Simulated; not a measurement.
Reaction (hydrogenolysis of the Si–F bond): `F[SiH]1[CH2][GeH2]1` + H₂ → `[CH2]1[SiH2][GeH2]1` + H–F

Program: an electronic-structure code. Geometries: PBE0-D4/def2-TZVP. ΔE: electronic, gas phase. CCSD(T)/CBS adds triple-zeta CCSD(T) − MP2 to the extrapolated MP2 energy (def2 sets, frozen cores). This one scheme is used for every species. Functionals use def2-TZVPP. B3LYP here is the variant with VWN-RPA as its local correlation; programs differ in this. For Ge outer-core shells are correlated without core-valence functions, which leaves a few kJ/mol of doubt a bond. Scalar relativity is left out up to krypton.

```tsv
level	ΔE (kJ/mol)	difference from CCSD(T)/CBS
PBE-D4	97.1	-1.6
r2SCAN-D4	108.5	9.8
PBE0-D4	93.6	-5.1
B3LYP-D4	105.5	6.8
ωB97M-V	104.1	5.4
B2PLYP	104.2	5.5
PBE0	92.9	-5.8
B3LYP	104.1	5.4
HF/def2-TZVPP	100.8	2.1
SCS-MP2/def2-TZVPP	101.8	3.1
CCSD/def2-TZVPP	95.8	-2.9
CCSD(T)/def2-TZVPP	96.7	-2.0
HF/def2-QZVPP	102.8	4.1
HF/CBS(def2)	103.1	4.4
MP2/CBS(def2)	102.7	4.0
CCSD/CBS(def2)	97.8	-0.9
CCSD(T)/CBS	98.7	0
```

Largest T1 diagnostic among the species: 0.012.

From PBE to PBE0 (25 % exact exchange), in def2-TZVPP and without D4, ΔE moves by −3.4 kJ/mol.

CCSD(T)/CBS has its own doubt, a few kJ/mol and more with outer-core shells, so smaller differences from it don't rank the levels.

Wall-clock times of runs on species here (2 to 9 atoms): B97M-V/def2-TZVPP single point (3 runs), 0.15 to 11 s each; CCSD(T)/def2-TZVPP single point (4 runs), 0.1 to 87 s each. They ran on 2 to 4 threads of Arm Neoverse V2 (where recorded). Some hosts were shared, so the times are rough. The program was a development build.
